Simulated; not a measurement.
`[Cl][Ti]([Cl])([Cl])[I]` and `C[S][Ti]([Cl])([Cl])[Cl]` differ in one atom or group.

PBE0-D4/def2-TZVP geometries, multiplicity 1. Each molecule was computed in one conformer, which needn't be the lowest.

Elements past krypton have def2 core potentials. Scalar relativity is left out up to krypton. Spin–orbit coupling is left out; it splits and shifts lone-pair levels of the heavy atoms by tenths of an eV.

| property | `[Cl][Ti]([Cl])([Cl])[I]` |
| --- | --- |
| HOMO–LUMO gap (PBE/def2-TZVPP) / eV | 2.79 |
| size of the dipole moment (PBE/def2-TZVPP) / D | 0.55 |
| LUMO energy (ωB97M-V/def2-TZVPP) / eV | -1.65 |
| LUMO energy (PBE0/def2-TZVPP) / eV | -3.71 |
| ideal-gas entropy at 298 K and 1 bar (rigid rotor, harmonic PBE0-D4/def2-TZVP) / J/(mol·K) | 385 |
| HOMO energy (ωB97M-V/def2-TZVPP) / eV | -10.41 |

**Question.** What does the change do to each property? (Estimate.)

**Answer.** The calculation gave: 
```json
{"property": "HOMO–LUMO gap (PBE/def2-TZVPP) / eV", "`C[S][Ti]([Cl])([Cl])[Cl]`": "2.36", "shift": "-0.43"}
{"property": "size of the dipole moment (PBE/def2-TZVPP) / D", "`C[S][Ti]([Cl])([Cl])[Cl]`": "2.15", "shift": "1.60"}
{"property": "LUMO energy (ωB97M-V/def2-TZVPP) / eV", "`C[S][Ti]([Cl])([Cl])[Cl]`": "-1.31", "shift": "0.34"}
{"property": "LUMO energy (PBE0/def2-TZVPP) / eV", "`C[S][Ti]([Cl])([Cl])[Cl]`": "-3.44", "shift": "0.27"}
{"property": "ideal-gas entropy at 298 K and 1 bar (rigid rotor, harmonic PBE0-D4/def2-TZVP) / J/(mol·K)", "`C[S][Ti]([Cl])([Cl])[Cl]`": "435", "shift": "50"}
{"property": "HOMO energy (ωB97M-V/def2-TZVPP) / eV", "`C[S][Ti]([Cl])([Cl])[Cl]`": "-9.95", "shift": "0.46"}
```

With PBE0 the HOMO rises by 0.54 eV and the LUMO rises by 0.27 eV, so the gap narrows by about 0.27 eV. PBE moves the HOMO by 0.59 eV and ωB97M-V by 0.46 eV. The zero-point energy changes by 100.0 kJ/mol with +12 modes. Dipoles are sizes alone; their direction can turn. Modes under 60 cm⁻¹, often nearly free rotors, make the harmonic entropy too high.

Wall times of runs on species here (5 to 9 atoms): PBE0-D4/def2-TZVPP single point (2 runs), 4.6 to 6 s each; B97M-V/def2-TZVPP single point (2 runs), 11 to 13 s each; wB97M-V/def2-TZVPP single point (2 runs), 16 to 20 s each; PBE0-D4/def2-TZVP relaxation (2 runs), 28 to 30 s each; PBE0-D4/def2-TZVP vibrational analysis (2 runs), 2.2 to 2.3 min each. They ran on 4 to 8 threads of Arm Neoverse V1 or Arm Neoverse V2. The hosts were shared with other jobs. The program was a development build.
